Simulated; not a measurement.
The numbers below are computed, except where a source is named.
Q: Species: Bk46+. Configuration: [Kr] 4d10 4f5. Code: a radial shooting solver on a logarithmic mesh with Libxc functionals. Model: scalar-relativistic Kohn-Sham, exchange-only LDA, spin-polarised, spherical densities, point nucleus; open shells are filled with parallel spins first (spin-orbit coupling, left out, can overturn this in heavy ions). Some entries of the table are withheld. Estimate them.

orbital,occ.,eigenvalue (Ry),<1/r> (bohr^-1),r(max) (bohr)
1s down,1,-9870.906,136.0,0.007341
1s up,1,-9870.905,136.0,0.007341
2s up,1,-2003.894,32.06,0.04438
2s down,1,-2003.853,32.06,0.04438
2p up,3,-1657.614,25.86,0.03858
2p down,3,-1657.575,25.86,0.03858
3s up,1,-622.7002,11.79,0.1259
3s down,1,-622.0263,11.80,0.1259
3p up,3,-527.5496,10.08,0.1301
3p down,3,-526.8279,10.09,0.1300
3d up,5,-452.8941,9.284,0.1065
3d down,5,-452.3192,9.293,0.1064
4s up,1,-259.7721,5.413,0.2737
4s down,1,-258.8386,5.404,0.2737
4p up,3,-226.7808,4.753,0.2924
4p down,3,-225.9214,4.743,0.2926
4d up,5,-197.6036,4.372,0.2904
4d down,5,-196.7506,4.361,0.2906
4f up,5,-170.1215,4.093,0.2410
4f down,0,-169.1140,4.086,0.2413
5s up,0,(1),2.941,0.5108
5s down,0,(2),2.934,0.5117
5p up,0,-125.9177,(3),0.5486
5p down,0,-125.5234,(4),0.5496

A: 
(1) 5s up eigenvalue (Ry): -139.7938
(2) 5s down eigenvalue (Ry): -139.3516
(3) 5p up <1/r> (bohr^-1): 2.657
(4) 5p down <1/r> (bohr^-1): 2.650

Cost: the run behind this needed 0.22 s of wall time on one thread (processor not recorded).
